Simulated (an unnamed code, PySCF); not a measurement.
C2H2BF2N, SMILES FB1C=N[C@H]1F. Atoms are numbered in the order given.

```xyz
8

F      2.0224    -0.1988    -0.1108
B      0.8050     0.1633     0.2395
C     -0.0434     1.4279    -0.0228
N     -1.0282     0.6545    -0.3901
C     -0.5760    -0.6219     0.2570
F     -0.7226    -1.7124    -0.5460
H     -0.0508     2.5126    -0.1849
H     -1.1527    -0.7714     1.1832
```
Charge 0, spin multiplicity 1.

Geometry optimised at r2SCAN-D4/def2-SVP. The structure was generated by enumeration; whether it is a known compound was not checked.

Two levels are set side by side: PBE-D3(BJ)/def2-SVP (unnamed code) and r2SCAN-D4/def2-SVP (unnamed code). Each level has its own optimised geometry; the coordinates shown are those of the second. Frequencies come from the Hessian of PySCF at each geometry. Differences are taken from unrounded values.

| quantity | r2SCAN-D4 |
|---|---|
| mean bond length (Å) | 1.352 |
| bond F1–B2 (Å) | 1.318 |
| bond B2–C3 (Å) | 1.545 |
| bond B2–C5 (Å) | 1.589 |
| bond C3–N4 (Å) | 1.305 |
| bond N4–C5 (Å) | 1.501 |
| bond C5–F6 (Å) | 1.362 |
| bond C3–H7 (Å) | 1.097 |
| bond C5–H8 (Å) | 1.101 |
| highest harmonic wavenumber (cm⁻¹) | 3179 |
| mean harmonic wavenumber (cm⁻¹) | 1132 |
| zero-point energy (kcal/mol) | 29.14 |

Question: What does PBE-D3(BJ) give, and how far is it from r2SCAN-D4? (Estimate from the structure and the level; the computed values follow.)

Answer: 
```csv
quantity,PBE-D3(BJ),PBE-D3(BJ) minus r2SCAN-D4
mean bond length (Å),1.360,0.007
bond F1–B2 (Å),1.326,0.008
bond B2–C3 (Å),1.550,0.005
bond B2–C5 (Å),1.597,0.008
bond C3–N4 (Å),1.313,0.008
bond N4–C5 (Å),1.509,0.008
bond C5–F6 (Å),1.368,0.005
bond C3–H7 (Å),1.104,0.007
bond C5–H8 (Å),1.110,0.009
highest harmonic wavenumber (cm⁻¹),3109,-70
mean harmonic wavenumber (cm⁻¹),1103,-30
zero-point energy (kcal/mol),28.38,-0.76
```
